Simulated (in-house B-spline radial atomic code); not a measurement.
Configurations of the rutherfordium ion Rf⁴⁺, with energies counted from [Rn] 5f14. Level of theory: Dirac-Hartree-Fock, average of configuration, Fermi nucleus of rms radius 5.95324 fm; calculated with an all-electron radial atomic-structure program (B-spline basis). Energies include first-order Breit, QED and recoil terms.

Occupations are held fixed; configurations that lie above the ionisation limit could autoionise.

```tsv
configuration	E - E(ref) (eV)	highest orbital	its <r> (bohr)
[Rn] 5f13 7p1	30.916	7p3/2	3.328
[Rn] 5f13 7d1	40.981	7d5/2	4.356
[Rn] 5f13 8d1	48.939	8d5/2	7.128
[Rn] 5f13 10s1	52.88	10s1/2	10.7
[Rn] 5f13 6g1	52.949	6g7/2	8.681
[Xe] 4f14 5d10 5f14 6s2 6p5 10d1	73.415	10d5/2	14.49
[Xe] 4f14 5d9 5f14 6s2 6p6 7f1	213.94	7f7/2	6.499
[Xe] 4f14 5d9 5f14 6s2 6p6 6g1	217.77	6g7/2	8.681
[Xe] 4f14 5d9 5f14 6s2 6p6 7g1	220.29	7g7/2	12.54
[Xe] 4f13 5d10 5f14 6s2 6p6 9p1	736.67	9p3/2	8.665
[Xe] 4f13 5d10 5f14 6s2 6p6 8g1	743.23	8g7/2	17.01
```

Q: Order these further configurations by energy, lowest first.
A. [Rn] 5f13 8s1
B. [Xe] 4f14 5d9 5f14 6s2 6p6 7s1
C. [Xe] 4f14 5d9 5f14 6s2 6p6 9s1
D. [Rn] 5f13 5g1
E. [Xe] 4f14 5d10 5f14 6s2 6p5 6f1

A: A (40.443 eV), D (48.792 eV), E (59.464 eV), B (186.13 eV), C (213.38 eV).

Q: How far above the reference does [Xe] 4f14 5d9 5f14 6s2 6p6 10s1 lie?

A: 217.69 eV; its least bound orbital is 10s1/2 with <r> = 10.69 bohr.

Q: How far above the reference does [Xe] 4f14 5d10 5f14 6s2 6p5 8d1 lie?

A: 66.804 eV; its least bound orbital is 8d5/2 with <r> = 7.167 bohr.

Q: How far above the reference does [Xe] 4f13 5d10 5f14 6s2 6p6 10s1 lie?

A: 738.98 eV; its least bound orbital is 10s1/2 with <r> = 10.68 bohr.

Q: One of these lies 215.4 eV from the reference. Which?
A. [Xe] 4f14 5d9 5f14 6s2 6p6 8s1
B. [Xe] 4f14 5d9 5f14 6s2 6p6 9p1
C. [Xe] 4f14 5d9 5f14 6s2 6p6 7p1

A: B.

Run times: 23 timed runs behind this took 1.9 to 2.5 s of wall time each (median 2.1 s), on one thread (processor not recorded).
